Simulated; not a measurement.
Q: The mean radii <r> (bohr) of the occupied orbitals of an atom or ion are listed with their occupations. All-electron calculation, scalar-relativistic Kohn-Sham, exchange-only B88, spin-polarised, spherical densities, point nucleus. Program: a radial shooting solver on a logarithmic mesh with Libxc functionals.

| orbital | occ. | <r> |
|---|---|---|
| 1s up | 1 | 0.01479 |
| 1s down | 1 | 0.01479 |
| 2s up | 1 | 0.06218 |
| 2s down | 1 | 0.06218 |
| 2p up | 3 | 0.05719 |
| 2p down | 3 | 0.05719 |
| 3s up | 1 | 0.1604 |
| 3s down | 1 | 0.1604 |
| 3p up | 3 | 0.1635 |
| 3p down | 3 | 0.1635 |
| 3d up | 5 | 0.1484 |
| 3d down | 5 | 0.1484 |
| 4s up | 1 | 0.3501 |
| 4s down | 1 | 0.3501 |
| 4p up | 3 | 0.3751 |
| 4p down | 3 | 0.3751 |
| 4d up | 5 | 0.3914 |
| 4d down | 5 | 0.3914 |
| 4f up | 7 | 0.3972 |
| 4f down | 7 | 0.3971 |
| 5s up | 1 | 0.7493 |
| 5s down | 1 | 0.7492 |
| 5p up | 3 | 0.8472 |
| 5p down | 3 | 0.8466 |
| 5d up | 5 | 1.033 |
| 5d down | 5 | 1.028 |
| 6s up | 1 | 1.715 |
| 6s down | 1 | 1.704 |
| 6p up | 3 | 2.081 |
| 6p down | 1 | 2.089 |

Name the element and its charge. Open shells, if any, are filled with parallel spins first.

A: Z = 87, francium, charge +3: Fr3+ in [Hg] 6p4. The 1s radius gives Z: for a bare nucleus <r> = (2 gamma + 1)/(2Z) with gamma = sqrt(1 - (Z/c)^2), 0.01463 bohr for Z = 87, and screening makes it slightly larger (0.01479 here). The occupations add up to 84, and the charge is Z minus that.

The run behind this needed 0.43 s of wall time on one thread (processor not recorded).
